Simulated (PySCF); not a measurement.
C2H10BNO.
SMILES with atom numbers: `[CH3:1][O:2][CH2:3][BH2-:4][NH3+:5]` (hydrogens: H6, H7, H8 on C1; H9, H10 on C3; H11, H12 on B4; H13, H14, H15 on N5)

Structure used (GFN2-xTB), in Å, numbered top down from 1:
```
atom  x, y, z in Å
C1     2.5497    0.2427    0.5402
O2     1.5104   -0.0476   -0.3462
C3     0.2252    0.0552    0.2445
B4    -0.9417   -0.2969   -0.8495
N5    -2.3539   -0.1306   -0.0076
H6     2.5538   -0.4471    1.3981
H7     2.4748    1.2699    0.9289
H8     3.4834    0.1350   -0.0109
H9     0.1089    1.0783    0.6548
H10    0.1865   -0.6238    1.1197
H11   -0.9981    0.4915   -1.7346
H12   -0.9110   -1.4271   -1.2100
H13   -2.4170    0.8220    0.3341
H14   -3.1308   -0.3348   -0.6255
H15   -2.3446   -0.7786    0.7722
```

The closed-shell ground state was solved at several levels (PySCF, density fitting, gas phase, non-relativistic).

```tsv
level	basis functions	HOMO (eV)	LUMO (eV)	gap (eV)	dipole (D)
PBE0/pcSseg-1	135	-6.48	0.13	6.61	6.19
B3LYP/pcJ-1	235	-6.25	-0.22	6.03	6.15
```

(1) Estimate the row for PBE0/def2-SVPD, a basis of 183 functions; the other rows only guide the guess.

(2) Over all these levels, which gives the widest orbital gap and which the narrowest?

(3) How far do the dipole and the HOMO energy spread over the levels?

Answers

(1) HOMO -6.67 eV, LUMO -0.32 eV, gap 6.35 eV, dipole 5.98 D.

(2) PBE0/pcSseg-1 (global hybrid, 25 % exact exchange) has the widest, 6.61 eV, and B3LYP/pcJ-1 (global hybrid, 20 % exact exchange) the narrowest, 6.03 eV. Functional and basis both differ between the two, so the spread mixes both effects.

(3) The dipole runs from 5.98 to 6.19 D (mean 6.11 D) and the HOMO from -6.67 to -6.25 eV.

One conformer stands for the species.

Wall time of the runs with 15 atoms in the input: PBE0/pcSseg-1 NMR shielding, 29 s; TDDFT PBE0/def2-SVPD, 34 s; B3LYP/pcJ-1 indirect spin-spin coupling, 64 s. They ran on one thread of Arm Neoverse N1. The times give a sense of scale, and aren't a controlled comparison. The hosts were shared with other jobs.
